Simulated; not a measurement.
Results of a calculation; reference values are marked as such.
Sg IV, 103 electrons, occupied as [Rn] 5f14 6d3. Level of theory: Dirac Kohn-Sham, PBEsol, spin-unpolarised, spherical densities, finite nucleus; open shells are shared between the two j in proportion to 2j + 1; Fermi nuclear charge, rms radius 5.97 fm (estimated from 0.836 A^(1/3) + 0.57 fm) (a radial shooting solver on a logarithmic mesh with Libxc functionals).

Normalised radial functions P(r) = r R(r) (large component), r in bohr:

r	5f5/2	5f7/2
0.0006416	0.0000	0.0000
0.0008696	0.0000	0.0000
0.001179	0.0000	0.0000
0.001584	0.0000	0.0000
0.002147	0.0000	0.0000
0.00291	0.0000	0.0000
0.003944	0.0000	0.0000
0.005345	0.0001	0.0000
0.007245	0.0002	0.0001
0.009818	0.0004	0.0003
0.01331	0.0012	0.0009
0.01789	0.0033	0.0026
0.02425	0.0089	0.0073
0.03286	0.0229	0.0195
0.04453	0.0557	0.0491
0.06036	0.1249	0.1132
0.0818	0.2510	0.2326
0.1109	0.4348	0.4113
0.1502	0.6144	0.5933
0.202	0.6406	0.6348
0.2738	0.3482	0.3694
0.371	-0.2662	-0.2217
0.5028	-0.9091	-0.8638
0.6815	-1.1921	-1.1707
0.9236	-1.0254	-1.0335
1.252	-0.6457	-0.6696
1.696	-0.3055	-0.3284
2.281	-0.1087	-0.1223
3.091	-0.0251	-0.0301
4.189	-0.0033	-0.0043
5.677	-0.0002	-0.0003

5f5/2: eigenvalue -59.169 eV, 1 radial node at r = 0.329 bohr, <r> = 0.851 bohr, 90 % of the charge inside 1.31 bohr. 5f7/2: eigenvalue -55.456 eV, 1 radial node at r = 0.335 bohr, <r> = 0.874 bohr, 90 % of the charge inside 1.35 bohr.

Timing: the run behind this took 0.19 s on one thread (processor not recorded).
